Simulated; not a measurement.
Calculated with an electronic-structure code (gas phase, PBE0-D4/def2-TZVP geometries, no zero-point term in ΔE). CCSD(T)/CBS adds triple-zeta CCSD(T) − MP2 to the extrapolated MP2 energy (def2 sets, frozen cores). This one scheme is used for every species. Functionals use def2-TZVPP. HSE06 is defined as in plane-wave codes. Each species was taken in one conformer, which may not be the lowest.

Reaction (ligand exchange at the Si–F bond): `CS[Si](F)(Cl)Cl` + CH₃SH → `CS[Si](Cl)(Cl)SC` + H–F

Q: Is it downhill or uphill in electronic energy at CCSD(T)/CBS, and by how much? (Best estimate.)

A: Computed: Uphill: ΔE = +68.5 kJ/mol.

Q: What do these levels give: LDA (SPW92), PBE-D4, B97M-V, HSE06-D4, ωB97X-V, PBE, r2SCANh, CCSD(T)/def2-SVP, HF/def2-TZVPP, MP2/def2-TZVPP, SCS-MP2/def2-TZVPP, HF/CBS(def2)? (Estimate.)

A: the program gave: LDA (SPW92) 64.8, PBE-D4 58.9, B97M-V 82.3, HSE06-D4 61.7, ωB97X-V 78.4, PBE 71.5, r2SCANh 79.4, CCSD(T)/def2-SVP 73.7, HF/def2-TZVPP 109.6, MP2/def2-TZVPP 63.3, SCS-MP2/def2-TZVPP 75.5, HF/CBS(def2) 112.9 kJ/mol.

Largest T1 diagnostic among the species: 0.010.

From BLYP to BHLYP (50 % exact exchange), in def2-TZVPP and without D4, ΔE moves by +3.7 kJ/mol. Leaving LDA and LC-ωPBE aside and taking each functional with its dispersion term where it has one, the values, not all of them listed here, spread over 32.1 kJ/mol, from revPBE-D4 to CAM-B3LYP-D4. LDA lies −6.7 kJ/mol from PBE without D4. At CCSD(T), def2-SVP lies +5.2 kJ/mol from the extrapolated value and def2-TZVPP +6.3 kJ/mol.

Wall times of runs on species here (2 to 13 atoms): revPBE-D4/def2-TZVPP single point (4 runs), 0.15 to 11 s each on 2 to 4 threads, plus one NVIDIA H100 GPU for one of the runs; PBE0-D4/def2-TZVP vibrational analysis (4 runs), 1.2 s to 2.9 min each on 2 to 4 threads, plus one NVIDIA H100 GPU for one of the runs. They ran on various AMD EPYC, Arm Neoverse and Intel Xeon processors (where recorded). Some hosts and some GPUs were shared, and the program was a development build.
